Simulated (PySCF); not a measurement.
From one molecule to another.

First species: C₆H₄F₄.
SMILES: `FC1=CC[C@@H]1C(F)=C(F)F`

Second species: C₉H₁₃N.
Geometry (PBE0-D3(BJ)/def2-SVP, Å), atoms numbered from 1 in this order:
```
atom  x, y, z in Å
C1     1.2126    1.9013    1.2225
C2     1.3441    0.6269    0.4426
C3     2.6094    0.1240    0.1298
C4     2.7802   -1.0104   -0.6608
C5     1.6579   -1.6600   -1.1649
C6     0.3846   -1.1884   -0.8564
C7     0.2049   -0.0575   -0.0460
N8    -1.0837    0.4316    0.2548
C9    -1.5046    0.3102    1.6328
C10   -2.1409    0.1183   -0.6701
H11    1.1226    1.7248    2.3080
H12    0.3144    2.4521    0.9058
H13    2.0949    2.5401    1.0740
H14    3.4887    0.6606    0.4983
H15    3.7842   -1.3716   -0.8946
H16    1.7680   -2.5446   -1.7972
H17   -0.4879   -1.7163   -1.2445
H18   -0.6968    0.5924    2.3185
H19   -2.3599    0.9775    1.8258
H20   -1.8144   -0.7255    1.8885
H21   -3.0036    0.7720   -0.4663
H22   -1.8110    0.3026   -1.7023
H23   -2.5024   -0.9308   -0.6026
```

Levels: CAM-B3LYP/def2-SVPD for dipole moment, HOMO energy, LUMO energy, HOMO–LUMO gap, static isotropic polarisability and electronic spatial extent ⟨r²⟩ about the centre of nuclear charge; TDDFT CAM-B3LYP/def2-SVPD for lowest singlet excitation; PBE0-D3(BJ)/def2-SVP for rotational constant A and rotational constant C. Geometries: PBE0-D3(BJ)/def2-SVP. All species are isolated and taken at one optimised geometry, non-relativistic unless stated; the electronic structure was computed with PySCF and density fitting.

The conformers computed, where there is a choice (atom-mapped SMILES and torsion angles):
- `[F:1][C:2]1=[CH:3][CH2:4][C@@H:5]1[C:6]([F:7])=[C:8]([F:9])[F:10]`: C4–C5–C6–F7 -51°
- `[CH3:1][c:2]1[cH:3][cH:4][cH:5][cH:6][c:7]1[N:8]([CH3:9])[CH3:10]`: C6–C7–N8–C9 112°

Problem. Which has the higher static isotropic polarisability?

Solution. The second: 115.8 au against 71.4 au, a difference of 44.4 au.

Problem. Which has the higher S1 energy?

Solution. The first: 6.49 eV against 4.95 eV, a difference of 1.54 eV.

Problem. Which of the two has the higher ⟨r²⟩, and by how much?

Solution. The second: 1509 bohr² against 1493 bohr², a difference of 16 bohr².

Problem. Which of the two has the higher HOMO energy, and by how much?

Solution. The second: -7.09 eV against -8.75 eV, a difference of 1.66 eV.

Problem. Which has the higher rotational constant C?

Solution. The second: 0.822 GHz against 0.770 GHz, a difference of 0.052 GHz.

Problem. Which of the two has the higher dipole moment, and by how much?

Solution. The first: 2.42 D against 0.97 D, a difference of 1.45 D.

Problem. Which has the higher rotational constant A?

Solution. The first: 2.363 GHz against 2.103 GHz, a difference of 0.260 GHz.

Problem. Which of the two has the higher HOMO–LUMO gap, and by how much?

Solution. The first: 9.67 eV against 8.06 eV, a difference of 1.61 eV.

On the first: S1 lies 3.18 eV below the HOMO–LUMO gap; its leading configuration is HOMO→LUMO, weight 0.78. The 6 singlets span 6.49 to 7.40 eV, and their oscillator strengths add up to 0.38.

On the second: The 10 singlets span 4.95 to 7.12 eV, and their oscillator strengths add up to 0.62. The principal polarisabilities are 79.9, 124.9 and 142.5 au; their mean is the isotropic value.

Wall time of the runs with 14 to 23 atoms in the input: PBE0-D3(BJ)/def2-SVP geometry optimisation (2 runs), 90 s to 2.8 min each; TDDFT CAM-B3LYP/def2-SVPD (2 runs), 64 s to 5.9 min each. They ran on one thread of Arm Neoverse V2 (where recorded). Each time covers all that its run computed. Some hosts were shared with other jobs, which can slow a run.
